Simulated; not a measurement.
Co3+, 24 electrons, occupied as [Ar] 3d6.

Method: non-relativistic Kohn-Sham, LDA (Slater exchange, Perdew-Wang correlation), spin-polarised, spherical densities, point nucleus; open shells are filled with parallel spins first; computed with a radial shooting solver on a logarithmic mesh with Libxc functionals.

Energy parts (eV):
part                      energy
total                 -37495.824
kinetic                37454.455
electron-nucleus      -88508.474
Hartree                15070.879
exchange-correlation   -1512.683

Orbitals (lengths in bohr, moments of r in powers of bohr; <r^-3> diverges for s and p1/2):
| orbital | occ. | eigenvalue (eV) | <r^2> | <r^-3> |
|---|---|---|---|---|
| 1s up | 1 | -7538.591 | 0.004355 | - |
| 1s down | 1 | -7538.567 | 0.004355 | - |
| 2s up | 1 | -921.0668 | 0.07939 | - |
| 2s down | 1 | -918.5660 | 0.07914 | - |
| 2p up | 3 | -805.7229 | 0.06307 | 526.1 |
| 2p down | 3 | -803.8222 | 0.06281 | 527.8 |
| 3s up | 1 | -139.4637 | 0.6970 | - |
| 3s down | 1 | -134.8008 | 0.7040 | - |
| 3p up | 3 | -104.8515 | 0.7667 | 68.45 |
| 3p down | 3 | -100.2850 | 0.7791 | 67.24 |
| 3d up | 5 | -47.4337 | 1.077 | 6.883 |
| 3d down | 1 | -43.1154 | 1.157 | 6.608 |

The highest occupied level is 3d down at -43.115 eV. Summed over all electrons, <r^2> = 13.12 bohr^2, which gives a Langevin (diamagnetic) susceptibility term of -10.4 x 10^-6 cm^3/mol. Spin moment in Bohr magnetons: 4. Virial ratio -V/T = 2.00110. The density falls to 0.001 e/bohr^3 at r = 2.69 bohr. The spin density at the nucleus is -0.879 e/bohr^3 (1s -0.082, 2s -1.875, 3s 1.078), a Fermi contact field of -46.1 T. The electron density at the nucleus is 1.331e+04 e/bohr^3.

The calculation behind this took 0.16 s (wall time) on one thread (processor not recorded).
